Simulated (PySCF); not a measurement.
## Rf⁹⁸⁺ (rutherfordium, charge +98): Hartree-Fock from Schrödinger to Dirac-Coulomb-Breit

Occupied: 1s1/2, 2s1/2, 2p1/2. Hartree-Fock calculated with PySCF 2.14 in an even-tempered Gaussian basis (15 s from 36 bohr⁻², ratio 2.7; 14 p from 43 bohr⁻², ratio 2.7), Gaussian nucleus throughout. NR is non-relativistic, sf-X2C the spin-free one-electron X2C Hamiltonian, X2C adds the bare one-electron spin-orbit term, X2C-SNSO screens it by Boettger's factors, DC is four-component Dirac-Coulomb, and the Gaunt and Breit terms are added at first order (total energies over the DC spinors, levels after relaxing the spinors in that mean field). QED terms are absent. Levels marked empty are virtual spinors of this ion.

```tsv
Hamiltonian	E (hartree)	E − E(DC) (hartree)	CPU seconds
X2C	-19414.3465	7.8151	0.2
X2C-SNSO	-19401.9699	20.1917	0.18
DC	-19422.1616	0.0000	11
DC+Gaunt	-19387.4912	34.6704	20
DC+Breit	-19389.0971	33.0645	74
```

| level (eV) | X2C | X2C-SNSO | DC | DC+Gaunt | DC+Breit |
| --- | --- | --- | --- | --- | --- |
| 1s1/2 | -171436.5 | -171446.4 | -171700.1 | -171020.9 | -171041.8 |
| 2s1/2 | -43257.1 | -43260.0 | -43305.2 | -43224.4 | -43231.9 |
| 2p1/2 | -42917.4 | -42750.8 | -42819.2 | -42656.5 | -42670.3 |
| 2p3/2 (empty) | -34613.8 | -34646.6 | -34657.6 | -34596.2 | -34610.5 |
| 3s1/2 (empty) | -17795.0 | -17795.6 | -17807.4 | -17785.3 | -17788.6 |

Weight of the small component: 1s1/2 0.171, 2s1/2 0.0431, 2p1/2 0.0432, 2p3/2 0.0349, 3s1/2 0.0176.

Koopmans' value for the highest occupied level at DC+Breit: 42670.3 eV, against an ionisation energy of 42700 ± 500 eV (theoretical estimate listed by NIST; NIST Atomic Spectra Database, ionization energies); the former lacks relaxation, correlation, QED and recoil.

The whole ladder took 110 s of wall time on 1 thread of Intel(R) Xeon(R) Platinum 8488C (shared host), launched as `OMP_NUM_THREADS=1 python relrun2.py TASK.json OUT` (a driver that calls PySCF for each Hamiltonian).
